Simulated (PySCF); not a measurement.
CCl3, SMILES [C-](Cl)(Cl)Cl, charge -1. Atoms are numbered in the order given.

```xyz
4

C      0.0000     0.0000    -0.7438
Cl     1.5003    -0.8662     0.0875
Cl     0.0000     1.7324     0.0875
Cl    -1.5003    -0.8662     0.0875
```
Charge -1, spin multiplicity 1.

Geometry: r2SCAN-D4/def2-SVPD.

Two levels are set side by side: PBE/pcSseg-2 (PySCF) and B3LYP/pcSseg-2 (PySCF). GIAO shifts against HCl (³⁵Cl), TMS (¹³C) at the same level; non-relativistic, no solvent, atoms listed together averaged. Without spin–orbit terms, shifts of atoms bonded to Cl or Br come out too high at both levels. Differences are taken from unrounded values.

| quantity | B3LYP |
|---|---|
| δ(¹³C) of C1 (ppm) | 244.2 |
| δ(³⁵Cl) of Cl2, Cl3, Cl4 (ppm) | 458.4 |

Q: What does PBE give, and how far is it from B3LYP? (The exact figures need the calculation; the answer reports its results.)

A: 
```
quantity                          PBE  PBE minus B3LYP
------------------------------  -----  ---------------
δ(¹³C) of C1 (ppm)              242.1             -2.1
δ(³⁵Cl) of Cl2, Cl3, Cl4 (ppm)  481.7             23.2
```

Rough cost on one machine, each run with all the roots and properties that it gave: B3LYP against PBE within a factor of 2.
